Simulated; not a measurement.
Reaction (ligand exchange at a Ge–C bond): `C=C=C[CH2][GeH3]` + `O=C[SeH]` → `O=C[Se][GeH3]` + `C=C=CC`

Program: an electronic-structure code. Geometries: PBE0-D4/def2-TZVP. ΔE: electronic, gas phase. CCSD(T)/CBS is the MP2 limit (def2-TZVPP, def2-QZVPP) plus CCSD(T) − MP2 in def2-TZVPP, frozen cores. Functionals use def2-TZVPP. B3LYP here is the variant with VWN-RPA as its local correlation; programs differ in this. For Ge, Se outer-core shells are correlated without core-valence functions, which leaves a few kJ/mol of doubt a bond. Scalar relativity is left out up to krypton. One conformer a species, not always the lowest.

```csv
level,ΔE (kJ/mol),difference from CCSD(T)/CBS
PBE-D4,-82.2,-0.6
B3LYP-D4,-84.0,-2.4
ωB97X-V,-82.7,-1.1
B2PLYP,-83.7,-2.1
PBE0,-84.3,-2.7
HF/def2-TZVPP,-89.1,-7.5
CCSD/def2-TZVPP,-79.3,2.3
SCS-MP2/def2-QZVPP,-81.7,-0.1
HF/CBS(def2),-88.9,-7.3
CCSD/CBS(def2),-81.6,0.0
CCSD(T)/CBS,-81.6,0
```

Largest T1 diagnostic among the species: 0.015.

In def2-TZVPP, CCSD(T) changes the Hartree–Fock value by +9.8 kJ/mol (the triples alone add −0.0 kJ/mol) and MP2 changes it by +7.6 kJ/mol.

CCSD(T)/CBS has its own doubt, a few kJ/mol and more with outer-core shells, so smaller differences from it don't rank the levels.

Wall times of runs on species here: PBE0-D4/def2-TZVP vibrational analysis (2 runs), 53 to 69 s each. They ran on 2 to 4 threads of Arm Neoverse N1 or Intel Xeon Platinum 8488C. Shared hosts; development build.
